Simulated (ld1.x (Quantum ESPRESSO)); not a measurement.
How hard is this erbium (Er) PAW potential?

Er (Z = 68), PAW, made with ld1.x (Quantum ESPRESSO) 7.5 (PBE, scalar-relativistic). Core [Kr] 4d10, reference 4f11 5s2 5p6 5d1 6s2 6p0. Waves: 5s (bound): rcut 1.70, rcutus 2.00 bohr; 6s (bound): rcut 1.70, rcutus 2.00 bohr; 5p (bound): rcut 2.45, rcutus 2.95 bohr; 6p (bound, empty): rcut 2.45, rcutus 2.95 bohr; 5d (bound): rcut 1.85, rcutus 2.20 bohr; 5d channel at 1.9 Ry: rcut 1.85, rcutus 2.20 bohr; 4f (bound): rcut 1.00, rcutus 1.30 bohr; 4f channel at 0.75 Ry: rcut 1.00, rcutus 1.30 bohr. Local part: all-electron potential smoothed inside 2.80 bohr (lloc = -1). Core correction: Bessel-smoothed model core, default radius (core density twice the valence density). Augmentation charge: PSQ, radius 0.90 bohr.

The pseudo-atom Hamiltonian at the reference potential is diagonalised in spherical Bessel functions j_l(qr) that vanish at 20 bohr, with q² up to the cutoff. All-electron valence levels (Ry): 5s -4.1173, 6s -0.3244, 5p -2.1872, 6p -0.0980, 5d -0.1533, 4f -0.6969.

Problem. How do the lowest levels (Ry) of each channel move with the cutoff, and are there ghosts?

Solution.

| cutoff (Ry) | s #1 | s #2 | s #3 | p #1 | p #2 | d #1 | f #1 | f #2 | Σ f·Δε (mRy) |
| --- | --- | --- | --- | --- | --- | --- | --- | --- | --- |
| 8 | -4.0792 | -0.2919 | 0.0024 | -2.1853 | -0.0618 | -0.0856 | 0.0972 | 0.2094 | 8956.3 |
| 21 | -4.1170 | -0.3237 | -0.0022 | -2.1872 | -0.0976 | -0.1531 | 0.0972 | 0.2089 | 8737.9 |
| 45 | -4.1173 | -0.3245 | -0.0024 | -2.1872 | -0.0980 | -0.1534 | -0.4461 | 0.0973 | 2759.3 |
| 70 | -4.1173 | -0.3245 | -0.0024 | -2.1872 | -0.0980 | -0.1534 | -0.6840 | 0.0972 | 142.5 |
| 120 | -4.1173 | -0.3245 | -0.0024 | -2.1872 | -0.0980 | -0.1534 | -0.6965 | 0.0972 | 5.1 |
| 230 | -4.1173 | -0.3245 | -0.0024 | -2.1872 | -0.0980 | -0.1534 | -0.6969 | 0.0972 | 0.3 |
| 400 | -4.1173 | -0.3245 | -0.0024 | -2.1872 | -0.0980 | -0.1534 | -0.6970 | 0.0972 | 0.0 |

Result: no extra level below or beside the all-electron valence levels (s, p, d, f tested); 10 mRy is reached at 120 Ry and 1 mRy at 180 Ry.

Test run stopped at test 1 of 7 (negative rho).

Timing: the run behind this needed 2.4 s (wall time) on one thread (processor not recorded).
